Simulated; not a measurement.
Reactions of CH7FO2Si2, SMILES `C[SiH](F)O[SiH2]O`.

Calculated with an electronic-structure code (gas phase, PBE0-D4/def2-TZVP geometries, no zero-point term in ΔE). CCSD(T)/CBS adds triple-zeta CCSD(T) − MP2 to the extrapolated MP2 energy (def2 sets, frozen cores). This one scheme is used for every species. Functionals use def2-TZVPP. For Ge, Mg outer-core shells are correlated without core-valence functions, which leaves a few kJ/mol of doubt a bond. Scalar relativity is left out up to krypton. One conformer a species, not always the lowest.

```json
{"reaction": "`C[SiH](F)O[SiH2]O` + `O[Si](O)(O)S` → `O[SiH2]S[Si](O)(O)O` + `C[SiH](O)F`", "HF/CBS(def2) (kJ/mol)": "86", "PBE-D4 (kJ/mol)": "33", "ωB97M-V (kJ/mol)": "49"}
{"reaction": "`C[SiH](F)O[SiH2]O` + H₂O → `C[SiH](O)F` + `O[SiH2]O`", "HF/CBS(def2) (kJ/mol)": "22", "PBE-D4 (kJ/mol)": "16", "ωB97M-V (kJ/mol)": "19"}
{"reaction": "`C[SiH](F)O[SiH2]O` + `[SiH3][SiH2]Cl` → `O[SiH2][SiH]([SiH3])Cl` + `C[SiH](O)F`", "HF/CBS(def2) (kJ/mol)": "166", "PBE-D4 (kJ/mol)": "105", "ωB97M-V (kJ/mol)": "137"}
{"reaction": "`C[SiH](F)O[SiH2]O` + `[SiH3]Cl` → `O[SiH2][SiH2]Cl` + `C[SiH](O)F`", "HF/CBS(def2) (kJ/mol)": "169", "PBE-D4 (kJ/mol)": "112", "ωB97M-V (kJ/mol)": "143"}
{"reaction": "`C[SiH](F)O[SiH2]O` + `N[SiH](O)O` → `C[SiH](F)N[SiH](O)O` + `O[SiH2]O`", "HF/CBS(def2) (kJ/mol)": "69", "PBE-D4 (kJ/mol)": "45", "ωB97M-V (kJ/mol)": "51"}
{"reaction": "`C[SiH](F)O[SiH2]O` + `B[NH][GeH3]` → `O[SiH2]O[SiH2]F` + `B[N](C)[GeH3]`", "HF/CBS(def2) (kJ/mol)": "86", "PBE-D4 (kJ/mol)": "89", "ωB97M-V (kJ/mol)": "93"}
{"reaction": "`C[SiH](F)O[SiH2]O` + `[CH3][Mg][F]` → `O[SiH2]O[SiH](F)F` + `[CH3][Mg][CH3]`", "HF/CBS(def2) (kJ/mol)": "43", "PBE-D4 (kJ/mol)": "59", "ωB97M-V (kJ/mol)": "54"}
```

Q: Give the CCSD(T)/CBS values in the same order. (An estimate is asked.)

A: the program gave: 51, 23, 134, 140, 52, 87, 49 kJ/mol.

Largest T1 diagnostic: 0.013, for `B[N](C)[GeH3]`.

Wall times of runs on species here (3 to 15 atoms): PBE-D4/def2-TZVPP single point (18 runs), 0.25 to 4.3 s each on 2 to 4 threads, plus one NVIDIA H100 GPU for 3 of the runs; PBE0-D4/def2-TZVP vibrational analysis (13 runs), 0.8 s to 3.1 min each on 2 to 4 threads, plus one NVIDIA H100 GPU for one of the runs. They ran on various AMD EPYC, Arm Neoverse and Intel Xeon processors (where recorded). Some hosts and some GPUs were shared, and the program was a development build.
